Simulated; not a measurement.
Isolated molecules relaxed with PBE0-D4/def2-TZVP; ΔE leaves out vibrations. CBS: MP2 limit from def2 TZ/QZ plus the TZ coupled-cluster correction, frozen cores. Functionals use def2-TZVPP. B3LYP here is the variant with VWN-RPA as its local correlation; programs differ in this. Each species was taken in one conformer, which may not be the lowest.

Reaction (formal exchange of groups at a B–Si bond): `OB[SiH]1C[SiH2]1` + `CS[SiH3]` → `OBCS[SiH3]` + `C1[SiH2][SiH2]1`

`OB[SiH]1C[SiH2]1`:

Z-matrix (Å, degrees):
```
Si
B 1 1.998
Si 1 2.267 2 116.7
C 1 1.910 2 117.8 3 59.9
H 1 1.484 2 119.5 3 -151.3
O 2 1.354 1 117.5 3 -50.9
H 2 1.204 1 122.5 3 126.1
H 3 1.482 1 121.6 2 -153.1
H 3 1.482 1 121.5 2 3.6
H 4 1.087 1 116.8 2 144.0
H 4 1.088 1 115.2 2 9.6
H 6 0.961 2 113.7 1 176.1
```

`CS[SiH3]`:

Z-matrix (Å, degrees):
```
C
S 1 1.816
H 1 1.090 2 106.8
H 1 1.090 2 111.1 3 118.6
H 1 1.090 2 111.1 3 -118.6
Si 2 2.124 1 99.1 3 -180.0
H 6 1.483 2 106.4 1 179.9
H 6 1.488 2 111.1 1 60.0
H 6 1.488 2 111.1 1 -60.2
```

`OBCS[SiH3]`:

Cartesian coordinates in Å:
```
O 1.781 2.227 -0.756
B 0.506 1.786 -0.696
C 0.262 0.256 -0.440
S -0.978 0.086 0.892
Si -1.003 -2.032 1.042
H 1.851 3.169 -0.926
H -0.410 2.551 -0.845
H 1.186 -0.259 -0.170
H -0.141 -0.201 -1.351
H -1.410 -2.647 -0.251
H 0.341 -2.560 1.400
H -1.984 -2.375 2.101
```

`C1[SiH2][SiH2]1`:

Cartesian coordinates in Å:
```
C 0.904 0.171 -0.362
Si -0.790 0.964 -0.039
Si -0.198 -1.152 0.435
H 1.188 0.018 -1.401
H 1.742 0.538 0.227
H -1.594 1.301 -1.237
H -0.832 2.016 1.003
H 0.171 -1.571 1.807
H -0.591 -2.286 -0.433
```

| level | ΔE (kJ/mol) | difference from CCSD(T)/CBS |
| --- | --- | --- |
| PBE-D4 | -1.6 | 11.6 |
| r2SCAN-D4 | -7.7 | 5.5 |
| B3LYP-D4 | -10.1 | 3.1 |
| ωB97M-V | -16.7 | -3.5 |
| PBE | -2.2 | 11.0 |
| r2SCAN | -7.8 | 5.4 |
| B3LYP | -11.0 | 2.2 |
| HF/def2-TZVPP | -24.0 | -10.8 |
| MP2/def2-TZVPP | -15.9 | -2.7 |
| SCS-MP2/def2-TZVPP | -16.9 | -3.7 |
| CCSD/def2-TZVPP | -15.5 | -2.3 |
| CCSD(T)/def2-TZVPP | -13.1 | 0.1 |
| HF/def2-QZVPP | -24.2 | -11.0 |
| SCS-MP2/def2-QZVPP | -17.0 | -3.8 |
| MP2/CBS(def2) | -16.0 | -2.8 |
| CCSD/CBS(def2) | -15.5 | -2.3 |
| CCSD(T)/CBS | -13.2 | 0 |

Largest T1 diagnostic among the species: 0.015.

In def2-TZVPP, CCSD(T) changes the Hartree–Fock value by +10.9 kJ/mol (the triples alone add +2.4 kJ/mol) and MP2 changes it by +8.1 kJ/mol. From PBE to PBE0 (25 % exact exchange), in def2-TZVPP and without D4, ΔE moves by −5.5 kJ/mol.

CCSD(T)/CBS has its own doubt, a few kJ/mol and more with outer-core shells, so smaller differences from it don't rank the levels.

Wall times of runs on species here (9 to 12 atoms): PBE-D4/def2-TZVPP single point (4 runs), 1.1 to 3.9 s each; r2SCAN-D4/def2-TZVPP single point (4 runs), 2.2 to 6.5 s each; B97M-V/def2-TZVPP single point (3 runs), 4.4 to 12 s each; wB97M-V/def2-TZVPP single point (4 runs), 4.9 to 14 s each; PBE0-D4/def2-TZVP relaxation (4 runs), 6.5 to 35 s each; PBE0-D4/def2-TZVP vibrational analysis (3 runs), 39 s to 5.4 min each. They ran on 2 to 4 threads of various AMD EPYC, Arm Neoverse and Intel Xeon processors. The hosts were shared with other jobs. The program was a development build.
